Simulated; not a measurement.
Q: All-electron atom: Fm LVII in [Kr] 4d8. Method: Dirac Kohn-Sham, BLYP, spin-unpolarised, spherical densities, finite nucleus; open shells fill j = l - 1/2 first; Fermi nuclear charge, rms radius 5.89 fm (estimated from 0.836 A^(1/3) + 0.57 fm); computed with a radial shooting solver on a logarithmic mesh with Libxc functionals.

Spin-orbit splittings of the eigenvalues, e(l+1/2) - e(l-1/2), with zeta = 2 splitting/(2l+1) and mean radii in bohr:

| shell | occ. | splitting (eV) | zeta (eV) | <r> j=l-1/2 | <r> j=l+1/2 |
|---|---|---|---|---|---|
| 2p | 6 | 5849 | 3900 | 0.03949 | 0.05087 |
| 3p | 6 | 1405 | 936.7 | 0.1198 | 0.1394 |
| 3d | 10 | ? | ? | 0.1195 | 0.1251 |
| 4p | 6 | 455.2 | 303.5 | 0.2569 | 0.2868 |
| 4d | 8 | 88.10 | 35.24 | 0.2741 | 0.2820 |

Estimate the 3d splitting.

A: 271.4 eV (zeta = 108.6 eV).

Cost: the run behind this took 0.09 s of wall time on one thread (processor not recorded).
